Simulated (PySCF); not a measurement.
Order these species by their calculated properties.

Species are written as SMILES; each is one conformer at its optimised geometry, gas phase (atoms past krypton carry core potentials, spin–orbit coupling is left out); the electronic structure was computed with PySCF and density fitting.

Dipoles, sizes and rotational constants follow the conformer. The torsions of the flexible species, by atom-mapped SMILES:
- `[CH3:1][CH2:2][CH2:3][GeH2:4][AsH2:5]`: C1–C2–C3–Ge4 -62°, C2–C3–Ge4–As5 -45°, H–As5–Ge4–C3 174°, H–As5–Ge4–C3 81°
- `[CH3:1][C:2]([CH3:3])([CH3:4])[CH2:5][CH2:6][NH2:7]`: C1–C2–C5–C6 180°, C2–C5–C6–N7 180°, H–N7–C6–C5 -58°, H–N7–C6–C5 58°
- `[CH3:1][CH2:2][N:3]([CH3:4])[CH:5]([CH3:6])[CH3:7]`: C1–C2–N3–C4 75°, C2–N3–C5–C6 71°
- `[SiH3:1][CH2:2][CH:3]1[CH2:4][CH2:5][CH2:6]1`: Si1–C2–C3–C4 -173°
- `[CH3:1][CH:2]([CH3:3])[AsH:4][GeH3:5]`: C1–C2–As4–Ge5 74°
- `[CH3:1][CH2:2][CH2:3][CH2:4][S:5][SiH:6]([Cl:7])[Cl:8]`: C1–C2–C3–C4 178°, C2–C3–C4–S5 -57°, C3–C4–S5–Si6 -57°, C4–S5–Si6–Cl7 -167°

The conformers of `C=COC(=O)CC(N)=O` aren't listed.

(1) Rank by electronic spatial extent ⟨r²⟩ about the centre of nuclear charge, lowest first (PBE0/def2-SVPD at PBE0-D3(BJ)/def2-SVP geometries).
A. `CC(C)(C)CCN`
B. `[SiH3]CC1CCC1`
C. `CC[CH2][GeH2][AsH2]`
D. `C1CC[SiH2]CC1`
E. `CC(C)(C)C`
F. `C(C)(C)N(C)CC`

(2) Rank by static isotropic polarisability, highest first (PBE0/def2-SVPD at PBE0-D3(BJ)/def2-SVP geometries).
A. `CC(C)(C)C`
B. `C=COC(=O)CC(N)=O`
C. `[CH3][In]([CH3])[SiH3]`
D. `CC[CH2][GeH2][AsH2]`
E. `CC([AsH][GeH3])C`

(3) Give the two extremes of that set as polarisability volumes in Å³.

(4) Rank by lowest triplet excitation (Tamm–Dancoff), highest first (TDA PBE0/def2-SVPD at PBE0-D3(BJ)/def2-SVP geometries).
A. `CC[CH2][GeH2][AsH2]`
B. `C([SiH3])C1CCC1`
C. `CC(C)(C)C`
D. `[CH3][In]([CH3])[SiH3]`
E. `C1CC[SiH2]CC1`

(5) Give the two extremes of that set in kJ/mol.

(6) Rank by HOMO–LUMO gap, lowest first (PBE0/def2-SVPD at PBE0-D3(BJ)/def2-SVP geometries).
A. `CC(C)[AsH][GeH3]`
B. `C1CC[SiH2]CC1`
C. `CC[CH2][GeH2][AsH2]`
D. `CC(C)(C)C`

(7) Rank by smallest rotational constant, highest first (PBE0-D3(BJ)/def2-SVP).
A. `C1CC[SiH2]CC1`
B. `[SiH3]CC1CCC1`
C. `CC[CH2][GeH2][AsH2]`
D. `C(CS[SiH](Cl)Cl)CC`

(8) By how much do the two ends of that ranking differ?

(9) Rank by vertical ionisation energy, highest first (ΔSCF PBE0/def2-SVPD at PBE0-D3(BJ)/def2-SVP geometries).
A. `CC([AsH][GeH3])C`
B. `CC[CH2][GeH2][AsH2]`
C. `C1CC[SiH2]CC1`
D. `CC(C)(C)C`
E. `[SiH3]CC1CCC1`

(10) By how much do the two ends of that ranking differ?

## Answers

(1) E (485 bohr²), D (763 bohr²), F (961 bohr²), B (997 bohr²), A (1038 bohr²), C (1313 bohr²).

(2) E (106.5 au), D (103.9 au), C (99.6 au), B (82.5 au), A (64.4 au).

(3) `CC(C)(C)C`: 9.54 Å³; `CC(C)[AsH][GeH3]`: 15.78 Å³.

(4) C (8.34 eV), B (7.23 eV), E (7.02 eV), A (5.19 eV), D (3.59 eV).

(5) `[CH3][In]([CH3])[SiH3]`: 346 kJ/mol; `CC(C)(C)C`: 804 kJ/mol.

(6) A (6.80 eV), C (7.20 eV), B (8.34 eV), D (9.65 eV).

(7) A (1.816 GHz), B (1.266 GHz), C (0.884 GHz), D (0.494 GHz).

(8) By 1.322 GHz, between `C1CC[SiH2]CC1` and `CCCCS[SiH](Cl)Cl`.

(9) D (10.95 eV), E (9.87 eV), C (9.58 eV), B (9.14 eV), A (8.79 eV).

(10) By 2.16 eV, between `CC(C)(C)C` and `CC(C)[AsH][GeH3]`.

Wall times: PBE0-D3(BJ)/def2-SVP geometry optimisation (4 runs, 16 to 18 atoms), 49 s to 4.9 min each; TDDFT PBE0/def2-SVPD (9 runs, 13 to 22 atoms), 46 s to 4.2 min each. They ran on one thread of various AMD EPYC and Intel Xeon processors (where recorded). Each time covers all that its run computed. Some hosts were shared, so the times are rough.
